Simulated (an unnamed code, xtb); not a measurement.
One start, two levels: C2H9NSi (intended: SMILES C[C@H](N)[SiH3]), all coordinates scaled by 1.40.

```xyz
13

C      1.4394    -1.3859     0.4564
C      0.1046     0.2859     0.5244
N     -1.6146    -0.2214     1.5118
Si    -0.4756     1.0665    -1.9213
H      0.7688    -2.5927    -0.2612
H      1.8252    -1.8161     1.9000
H      2.7447    -1.0043    -0.2988
H      0.8052     1.4670     1.2601
H     -2.4525     0.9750     1.6191
H     -1.2650    -0.5868     2.8865
H     -1.4035    -0.4691    -2.9306
H     -1.7329     2.6944    -1.8416
H      1.2563     1.5876    -2.9047
```
Charge 0, spin multiplicity 1.

With GFN2-xTB (xtb) the first stationary point (minimum) lies 460.8 kcal/mol below the start; the intended bonds are there; point group C1.

Task: What does B3LYP (VWN5)-D3(BJ)/def2-TZVP, restricted as run in the unnamed code give from the same start?

Result: The same connectivity: the first stationary point (minimum) lies 468.5 kcal/mol below the start; the intended bonds are there; point group C1.
Distances (Å): C1–C2 1.528, C1–H5 1.092, C1–H6 1.095, C1–H7 1.092, C2–N3 1.472, C2–Si4 1.895, C2–H8 1.103, N3–H9 1.013, N3–H10 1.015, Si4–H11 1.482, Si4–H12 1.486, Si4–H13 1.485; angles (°): C2–C1–H5 110.8, C2–C1–H6 110.6, C2–C1–H7 111.4, H5–C1–H6 107.7, H5–C1–H7 108.6, H6–C1–H7 107.5, C1–C2–N3 109.3, C1–C2–Si4 111.2, C1–C2–H8 107.8, N3–C2–Si4 108.1, N3–C2–H8 112.7, Si4–C2–H8 107.7, C2–N3–H9 111.5, C2–N3–H10 110.7 (the first ones only). B3LYP (VWN5)-D3(BJ): Another start of this set ends 43.5 kcal/mol lower at this level (C[SiH](C)N; Cs). Bonds are judged by distance (1.2 times the sum of covalent radii, 1.32 for bridging hydrogen, 1.5 where pieces are held stiffly; atoms across a flat four-ring of two O, N, S or halogen bridges, and doubly bridged s-block atoms, are not joined).
